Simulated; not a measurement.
All-electron atom: the berkelium ion Bk3+ in [Xe] 4f14 5d10 5f8 6s1 6p6 6d1 (not the ground configuration).

Method: scalar-relativistic Kohn-Sham, r2SCAN, spin-polarised, spherical densities, finite nucleus; open shells are filled with parallel spins first (spin-orbit coupling, left out, can overturn this in heavy ions); meta-GGA in the generalised Kohn-Sham scheme; Fermi nuclear charge, rms radius 5.82 fm (estimated from 0.836 A^(1/3) + 0.57 fm); computed with a radial shooting solver on a logarithmic mesh with Libxc functionals.

Energy parts (hartree):
| part | energy |
|---|---|
| total | -32048.4780 |
| kinetic | 38544.9278 |
| electron-nucleus | -81801.8245 |
| Hartree | 11727.6964 |
| exchange-correlation | -519.2776 |

Orbitals (lengths in bohr, moments of r in powers of bohr):
orbital  occ.  eigenvalue (hartree)      <r>
1s up       1             -4859.569  0.01260
1s down     1             -4859.566  0.01260
2s up       1             -929.9462  0.05283
2s down     1             -929.9435  0.05283
2p up       3             -757.8316  0.04999
2p down     3             -757.8286  0.04999
3s up       1             -240.2652   0.1364
3s down     1             -240.2213   0.1364
3p up       3             -192.9312   0.1419
3p down     3             -192.8849   0.1419
3d up       5             -154.9971   0.1295
3d down     5             -154.9606   0.1295
4s up       1             -64.30309   0.2937
4s down     1             -64.27857   0.2938
4p up       3             -48.82284   0.3184
4p down     3             -48.80555   0.3184
4d up       5             -34.31107   0.3296
4d down     5             -34.28962   0.3296
4f up       7             -19.38954   0.3216
4f down     7             -19.34943   0.3215
5s up       1             -15.61522   0.6041
5s down     1             -15.48870   0.6019
5p up       3             -10.75088   0.6816
5p down     3             -10.57997   0.6782
5d up       5              -5.86564   0.7890
5d down     5              -5.65437   0.7844
6s up       1              -3.27286    1.303
6s down     0              -3.04608    1.326
6p up       3              -2.04768    1.586
6p down     3              -1.88438    1.628
5f up       7              -1.38593    1.124
5f down     1              -1.16360    1.149
6d up       1              -0.93684    2.245
7s up       0              -0.89811    2.964
6d down     0              -0.83586    2.320
7s down     0              -0.81350    3.061
7p up       0              -0.63105    3.734

The highest occupied level is 6d up at -25.493 eV. The configuration is held as typed, so some empty levels lie below it. The density falls to 0.001 e/bohr^3 at r = 3.61 bohr. The electron density at the nucleus is 1.054e+07 e/bohr^3 (large components only). Summed over all electrons, <r^2> = 52.29 bohr^2, which gives a Langevin (diamagnetic) susceptibility term of -41.4 x 10^-6 cm^3/mol. The spin density at the nucleus is 2445 e/bohr^3 (1s 10, 2s 1, 3s -35, 4s 52, 5s -140, 6s 2557). Spin moment in Bohr magnetons: 8.

Timing: the run behind this needed 0.32 s of wall time on one thread (processor not recorded).
